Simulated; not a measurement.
Values are calculated unless marked as measured or tabulated.
Polarisability of the bohrium ion Bh+, [Rn] 5f14 6d4 7s2, at imaginary frequency. Level of theory: scalar-relativistic Kohn-Sham, LB94 model potential, spin-polarised, spherical densities, finite nucleus; open shells are filled with parallel spins first (spin-orbit coupling, left out, can overturn this in heavy ions); Fermi nuclear charge, rms radius 5.97 fm (estimated from 0.836 A^(1/3) + 0.57 fm) (a radial shooting solver on a logarithmic mesh with Libxc functionals). Response by self-consistent Sternheimer equations with the Hartree and adiabatic LDA kernel, the relativistic mass of each level held fixed and spin-orbit coupling left out.

| w (hartree) | alpha1(iw) (bohr^3) |
|---|---|
| 0.00266 | 28.06 |
| 0.0143 | 28.03 |
| 0.0360 | 27.84 |
| 0.0697 | 27.26 |
| 0.118 | 25.92 |
| 0.186 | 23.44 |
| 0.280 | 19.77 |
| 0.413 | 15.41 |
| 0.605 | 11.14 |
| 0.892 | 7.529 |
| 1.35 | 4.754 |
| 2.12 | 2.759 |
| 3.59 | 1.406 |
| 6.94 | 0.5604 |
| 17.5 | 0.1286 |

Static values: alpha1 = 28.06 bohr^3 (4.159 angstrom^3; uncoupled 54.08). C6 = 294.5, triple-dipole C9 = 5674 atomic units. One-pole (London) frequency 4 C6 / (3 alpha1^2) = 0.499 hartree, against 0.699 for minus the highest occupied eigenvalue.

Cost: the run behind this took 3 s (wall time) on one thread (processor not recorded).
